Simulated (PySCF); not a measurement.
# Polarisability and C₆ of Ds⁸²⁺ (darmstadtium, charge +82)

[Ar] 3d10, closed-shell 1S. Computed with PySCF 2.14 in an even-tempered Gaussian basis (16 s from 31 bohr⁻², ratio 2.5; 13 p from 40 bohr⁻², ratio 2.5; 7 d from 40 bohr⁻², ratio 2.5; 4 f from 160 bohr⁻², ratio 2.7; 3 g from 240 bohr⁻², ratio 2.7), with scalar relativity by spin-free X2C-1e. Coupled (time-dependent) response in atomic units; α is the mean over directions.

```json
{"method": "UHF", "mean α (bohr³)": "0.0001954", "C₆ (like pair)": "9.150e-06", "S(−4)": "2.241e-09"}
{"method": "PBE0", "mean α (bohr³)": "0.0001961", "C₆ (like pair)": "9.186e-06", "S(−4)": "2.266e-09"}
```

S(−4) is the Cauchy moment in α(ω) = α(0) + S(−4) ω² + …

α(iu) at PBE0:

```csv
u (hartree),α(iu) (bohr³)
0,0.0001961
30.0,0.0001941
60.0,0.0001884
120,0.0001692
180,0.0001458
240,0.0001231
300,0.0001033
450,6.718e-05
600,4.570e-05
900,2.436e-05
1500,1.007e-05
```

A single London oscillator, α(iu) = α/(1 + u²/ω²), gives C₆ = (3/4) ω α². Matching the computed C₆ needs ω = 4 × 9.186e-06 / (3 × 0.0001961²) = 319 hartree.

For an ion, C₆ is the dispersion term alone; charge-induced terms of lower order in 1/R come first.

Spin-orbit coupling, which splits the p, d and f shells strongly at this Z, is absent.

Time and hardware: of two timed runs behind this, the shorter needed 38 s of wall time and the longer 45 s, on one thread of Arm Neoverse N1. The hosts were shared with other jobs. Work shared with other runs, such as the integrals, isn't counted.
